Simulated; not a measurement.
Isolated molecules relaxed with PBE0-D4/def2-TZVP; ΔE leaves out vibrations. CCSD(T)/CBS adds triple-zeta CCSD(T) − MP2 to the extrapolated MP2 energy (def2 sets, frozen cores). One conformer a species, not always the lowest.

`BB(C)[SiH2]F` + `C=NC[SiH3]` → `C=N[SiH2]F` + `BB(C)C[SiH3]`  (redistribution)

| species | HF/def2-QZVPP energy (Eh) |
| --- | --- |
| `BB(C)[SiH2]F` | -479.80879 |
| `C=NC[SiH3]` | -423.23490 |
| `C=N[SiH2]F` | -483.19718 |
| `BB(C)C[SiH3]` | -419.90561 |

**Question.** Work out ΔE.

**Answer.** ΔE = (-483.19718) + (-419.90561) − (-479.80879) − (-423.23490) = -0.05910 Eh = -1.61 eV. CCSD(T)/CBS gives -1.48 eV.

Largest T1 diagnostic among the species: 0.013.

From PBE to PBE0 (25 % exact exchange), in def2-TZVPP and without D4, ΔE moves by −0.12 eV.

Wall times of runs on species here: CCSD(T)/def2-TZVPP single point (4 runs), 43 s to 7.4 min each. They ran on 2 to 4 threads of various AMD EPYC and Arm Neoverse processors. Shared hosts; development build.
